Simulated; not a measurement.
N III, 5 electrons, occupied as 2s2 2p3 (not the ground configuration). All-electron calculation, Dirac Kohn-Sham, PBE, spin-unpolarised, spherical densities, finite nucleus; open shells fill j = l - 1/2 first; Fermi nuclear charge, rms radius 2.5582 fm. Program: a radial shooting solver on a logarithmic mesh with Libxc functionals.

Unscreened Slater integrals over Kohn-Sham orbitals (cm^-1). Large and small components are both included.

\begin{tabular}{lr}
integral & value \\ \hline
F0(2p3/2,2p3/2) & 222170 \\
F2(2p3/2,2p3/2) & 103260 \\
F0(2p3/2,2p1/2) & 222300 \\
G2(2p3/2,2p1/2) & 103260 \\
F0(2p3/2,2s1/2) & 205550 \\
G1(2p3/2,2s1/2) & 119040 \\
F0(2p1/2,2p1/2) & 222420 \\
F0(2p1/2,2s1/2) & 205650 \\
G1(2p1/2,2s1/2) & 119020 \\
F0(2s1/2,2s1/2) & 194720 \\
\end{tabular}

The calculation behind this took 0.03 s (wall time) on one thread (processor not recorded).
